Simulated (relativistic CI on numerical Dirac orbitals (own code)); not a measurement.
Level scheme of Am13+

These numbers are calculated, not measured: Dirac-Coulomb-Breit CI, orbitals from a KLI potential per configuration, QED by a radiative potential, unscaled Slater integrals (own radial code, finite nucleus).

Configurations in the expansion (outside the closed core [Xe] 4f14): 5d10 6s2 6p2, 5d10 6s2 5f2, 5d10 6s 6p3, 5d10 6s2 6p 6d, 5d10 6s 6p 5f2, 5d10 6p2 5f2, 5d10 6p4, 5d10 6s2 5f 6d, 5d10 6s 6p2 5f, 5d10 6s2 6d2, 5d10 6s 6p2 6d, 5d10 6s2 5f 7s, 5d10 6s2 6p 6f, 5d10 6p3 5f, 5d10 6s 6p 5f 6d, 5d10 6s2 5f 6f, 5d10 6s2 6p 7s, 5d10 6s2 5f 5g, 5d9 6s2 6p2 5f, 5d10 6p2 6d2, 5d10 6s 6p2 6f, 5d10 6s2 6p 6g, 5d10 6s 6p 5f 7s, 5d10 6s2 6f2, 5d10 6s2 5g2, 5d10 6s2 6d 7s, 5d10 6s2 6p 7p, 5d10 6s2 6p 5g, 5d10 6p2 5f 6d, 5d10 6p3 6d, 5d9 6s2 6p 5f2, 5d10 6s 6p 5f 6f, 5d10 6s 6p 5f 5g, 5d10 6s 6p 6d2, 5d10 6s2 5f 6g, 5d10 6s 6p2 6g. The list is cut by size and lacks configurations that can hold low levels.

| No. | Configuration | Term | J | E (eV) | % | Next component (%) |
| --- | --- | --- | --- | --- | --- | --- |
| 41 | 6s 6p<3P°> 5f2(3H) | 5G° | 5 | 46.7140 | 31 | 23 3G° |
| 42 | 6s 6p<3P°> 5f2(3P) | 5D° | 1 | 47.0368 | 64 | 18 5P° |
| 43 | 6s 6p<3P°> 5f2(3H) | 5H° | 7 | 47.0680 | 35 | 33 3I° |
| 44 | 6s 6p<3P°> 5f2(3F) | 5D° | 4 | 47.1501 | 38 | 24 3F° |
| 45 | 6s 6p<3P°> 5f2(3H) | 3I° | 5 | 47.3137 | 48 | 12 1H° |
| 46 | 6s 6p<3P°> 5f2(3F) | 3G° | 3 | 47.5137 | 52 | 20 3F° |
| 47 | 6s 6p<3P°> 5f2(1G) | 3F° | 4 | 47.6887 | 35 | 24 1G° |
| 48 | 5d10 6s 6p 5f2 | 3F° | 2 | 47.9531 | 24 | 18 5D° |
| 49 | 6s 6p<3P°> 5f2(1I) | 3K° | 6 | 48.0152 | 38 | 36 3I° |
| 50 | 6s 6p<3P°> 5f2(3H) | 3H° | 4 | 48.0396 | 41 | 22 1G° |
| 51 | 6s 6p<3P°> 5f2(1D) | 3F° | 3 | 48.1336 | 24 | 23 3G° |
| 52 | 6s 6p<3P°> 5f2(3P) | 5P° | 1 | 48.5832 | 34 | 30 3S° |
| 53 | 6s 6p<3P°> 5f2(1D) | 3F° | 2 | 48.9484 | 40 | 16 1D° |
| 54 | 6s 6p<3P°> 5f2(3H) | 3G° | 5 | 49.0764 | 34 | 24 3H° |
| 55 | 6s 6p<3P°> 5f2(3F) | 3G° | 3 | 49.1450 | 21 | 15 5d10 6s 6p2 5f 5G° |
| 56 | 6s 6p<3P°> 5f2(3H) | 3G° | 5 | 49.2036 | 30 | 28 3H° |
| 57 | 6s 6p<3P°> 5f2(1D) | 3P° | 2 | 49.3087 | 32 | 25 5D° |
| 58 | 6s 6p2(3P)<4P> 5f | 5G° | 3 | 49.4695 | 27 | 15 5D° |
| 59 | 6s 6p<3P°> 5f2(1I) | 3H° | 6 | 49.4924 | 34 | 32 3I° |
| 60 | 6s 6p<3P°> 5f2(1D) | 3D° | 1 | 49.6362 | 41 | 20 3P° |
| 61 | 6s 6p2(3P)<4P> 5f | 5F° | 2 | 49.7294 | 27 | 23 5G° |
| 62 | 6s 6p<3P°> 5f2(3F) | 3G° | 4 | 49.9615 | 24 | 19 1G° |
| 63 | 6s 6p<3P°> 5f2(1D) | 3P° | 2 | 50.0159 | 27 | 20 5S° |
| 64 | 6s 6p<3P°> 5f2(1I) | 3I° | 7 | 50.1310 | 40 | 36 3K° |
| 65 | 6s 6p2(3P)<4P> 5f | 5G° | 4 | 50.1567 | 44 | 11 5D° |
| 66 | 6s 6p<3P°> 5f2(3F) | 3D° | 3 | 50.1590 | 40 | 24 3F° |
| 67 | 6s 6p<3P°> 5f2(3P) | 3P° | 0 | 50.3135 | 46 | 38 1S° |
| 68 | 6s 6p2(3P)<4P> 5f | 5F° | 1 | 50.3477 | 60 | 14 5D° |
| 69 | 6s 6p<3P°> 5f2(1I) | 3I° | 5 | 50.3793 | 44 | 28 3H° |
| 70 | 6s 6p<3P°> 5f2(1I) | 3K° | 6 | 51.0827 | 33 | 30 3H° |

Energies count from the lowest computed level; ° marks odd parity. Percentages are summed over parent terms; the parents shown are those of the largest component, closed shells are left out there, and <> holds an intermediate term.

The mean weight of the leading LS term, summed over parents, in these 30 levels is 37 %, and that of the leading jj configuration (from the same eigenvectors) 63 %, so the LS labels are nominal.

At this charge transitions that keep the count of f electrons are usually good to a few per cent. Terms inside the open d or f shell come out too wide with unscaled integrals, by 10 to 20 % near the neutral atom and by less at high charge. Levels and lines within the n = 5 or 6 shells can be off by up to 10 % or somewhat more, and those that change n by about 2 %, since core polarisation is missing. Levels that differ in their count of f electrons can be misplaced by several ten thousand cm⁻¹, since the correlation energy of f electrons is missing or only estimated; rates across such gaps can be off by orders of magnitude.

LS names give the leading component of a level, which can be under half, so a name can repeat, a term be missing and a line seem to break the LS rules.

Run time: the run behind this needed 6 s of wall time on one thread (processor not recorded).
